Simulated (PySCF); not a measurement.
IIn, triplet, at a GFN2-xTB geometry of the parent state (such geometries of metal compounds can be far from the true shape) (the spin is typed, not shown lowest) (core potentials on I, In).

The PySCF input:
```python
from pyscf import gto, scf

mol = gto.Mole()
mol.atom = '''
    In   -0.00000000   -0.00000000   -1.55479354
    I     0.00000000    0.00000000    1.43745064
'''
mol.basis = 'def2-svp'
mol.ecp = {'I': 'def2-svp', 'In': 'def2-svp'}
mol.spin = 2
mol.verbose = 4
mol.build()

mf = scf.UHF(mol)
mf.kernel()
mf.analyze()
```

### Question
Give the number of basis functions at the level HF/def2-SVP run with PySCF.

### Answer
52

### Question
Estimate the dipole moment that HF/def2-SVP returns for this input.

### Answer
2.65 D

### Question
Give the total energy at the level HF/def2-SVP.

### Answer
-485.859641 Ha

### Question
Give the HOMO energy at the level HF/def2-SVP.

### Answer
-6.21 eV

### Question
Give the <S^2> at the level HF/def2-SVP.

### Answer
2.052

These values belong to the state on which the SCF converged, which isn't shown to be the lowest.
